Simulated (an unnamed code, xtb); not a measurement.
One start, two levels: C2H9FSi2 (intended: SMILES CC[Si@@H](F)[SiH3]), torsions set: C1-C2-Si3-Si5 = -60 deg, H6-C1-C2-Si3 = 60 deg, F4-Si3-Si5-H12 = 60 deg.

```xyz
14

C     -0.2540     1.5265     0.9557
C     -1.1877     0.4303     0.4587
Si    -0.2575    -1.1691     0.1559
F     -1.3350    -2.3427    -0.3956
Si     1.3327    -0.8552    -1.3822
H      0.5338     1.7135     0.1961
H      0.2367     1.2188     1.9033
H     -0.8175     2.4695     1.1211
H     -1.9758     0.2445     1.2183
H     -1.6715     0.7513    -0.4878
H      0.3566    -1.6256     1.4115
H      0.7156    -0.4085    -2.6398
H      2.2766     0.1674    -0.9076
H      2.0469    -2.1204    -1.6075
```
Charge 0, spin multiplicity 1.

With GFN2-xTB (xtb 6.7.1) the first stationary point (minimum) lies 5.81 kcal/mol below the start; the intended bonds are there; point group C1.

Q: What does B3LYP (VWN5)/def2-TZVP, restricted in the unnamed code give from the same start?

A: The same connectivity: the first stationary point (minimum) lies 5.52 kcal/mol below the start; the intended bonds are there; point group C1.
Bond lengths (Å): C1–C2 1.537, C1–H6 1.092, C1–H7 1.093, C1–H8 1.092, C2–Si3 1.877, C2–H9 1.096, C2–H10 1.095, Si3–F4 1.619, Si3–Si5 2.359, Si3–H11 1.487, Si5–H12 1.485, Si5–H13 1.486, Si5–H14 1.484; angles (°): C2–C1–H6 111.8, C2–C1–H7 111.6, C2–C1–H8 111.1, H6–C1–H7 107.4, H6–C1–H8 107.3, H7–C1–H8 107.4, C1–C2–Si3 114.2, C1–C2–H9 110.1, C1–C2–H10 110.3, Si3–C2–H9 107.1, Si3–C2–H10 108.8, H9–C2–H10 106.0, C2–Si3–F4 108.3, C2–Si3–Si5 114.3 (the first ones only).  Bonds are judged by distance (1.2 times the sum of covalent radii, 1.32 for bridging hydrogen, 1.5 where pieces are held stiffly; atoms across a flat four-ring of two O, N, S or halogen bridges, and doubly bridged s-block atoms, are not joined).
